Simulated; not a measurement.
Results of a calculation; reference values are marked as such.
Species: Br XXIV. Configuration: [Ne] 3s2.

Code: a radial shooting solver on a logarithmic mesh with Libxc functionals. Model: non-relativistic Kohn-Sham, LDA (Slater exchange, Perdew-Wang correlation), spin-polarised, spherical densities, point nucleus.

Energy parts (hartree):
total: -2234.59274
kinetic: 2233.58002
electron-nucleus: -4797.60050
Hartree: 385.10868
exchange-correlation: -55.68094

Orbitals (lengths in bohr, moments of r in powers of bohr; r(max) is where P^2 peaks):
orbital  occ.  eigenvalue (hartree)   r(max)       <r^4>
1s          2             -518.8519  0.02889  0.00001662
2s          2             -98.46153   0.1620    0.003077
2p          6             -92.85929   0.1279    0.002088
3s          2             -37.96210   0.4433     0.09091

The highest occupied level is 3s at -1033.0 eV. The electron density at the nucleus is 2.977e+04 e/bohr^3.

Cost: the run behind this took 0.11 s on one thread (processor not recorded).
